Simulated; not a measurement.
`C[O][Ga]([O]C)[O]C`, 16 atoms. Total charge 0; spin multiplicity 1. Correlated methods include outer-core shells of Ga, which these sets cover unevenly. Scalar relativity is left out up to krypton. Hardware: A = 2 threads of an AMD EPYC 7R13 on a shared host; B = 2 threads of an AMD EPYC 7R13 on a shared host and a share of an NVIDIA H100 80 GB. Correlated methods freeze the cores. Open-shell runs search over several starts.

Problem. Give the basis size and wall time and peak host memory of each of these runs. UKS ωB97M-V/def2-TZVPP energy of the cation [B]; RKS PBE0-D4/def2-SVP energy [A]; RHF-CCSD(T)/def2-SVP energy [B]; UKS PBE0-D4/def2-TZVPP energy of the cation [B]; UKS r2SCAN-D4/def2-TZVPP energy of the cation [B]; RKS PBE0-D4/def2-TZVP relaxation (23 steps) [B]; UKS B2PLYP (frozen core)/def2-TZVPP energy of the cation [B]; UKS B3LYP-D4/def2-TZVPP energy of the cation [B]; RHF-MP2/def2-QZVPP energy [B]; direct RPA on PBE orbitals/def2-TZVPP energy [B]; UKS PBE-D4/def2-TZVPP energy of the cation [B]; RKS B97M-V/def2-TZVPP energy [B]. (An estimate is asked.)

Solution. The calculation gave: Other jobs shared the machine, so times are rough.

```csv
level,job,functions,wall time,peak host memory (GiB)
RKS PBE0-D4/def2-SVP,energy [A],161,4.3 s,0.63
direct RPA on PBE orbitals/def2-TZVPP,energy [B],360,6.5 s,1.6
RHF-CCSD(T)/def2-SVP,energy [B],161,8.5 s,0.78
RKS B97M-V/def2-TZVPP,energy [B],360,9.5 s,0.97
UKS PBE-D4/def2-TZVPP,energy of the cation [B],360,13 s,0.96
UKS PBE0-D4/def2-TZVPP,energy of the cation [B],360,16 s,0.96
RHF-MP2/def2-QZVPP,energy [B],701,17 s,1.3
UKS B3LYP-D4/def2-TZVPP,energy of the cation [B],360,21 s,0.96
UKS B2PLYP (frozen core)/def2-TZVPP,energy of the cation [B],360,35 s,1.6
UKS r2SCAN-D4/def2-TZVPP,energy of the cation [B],360,40 s,1.1
UKS ωB97M-V/def2-TZVPP,energy of the cation [B],360,59 s,1.2
RKS PBE0-D4/def2-TZVP,relaxation (23 steps) [B],288,79 s,0.96
```

B3LYP here is the variant with VWN-RPA as its local correlation; programs differ in this.
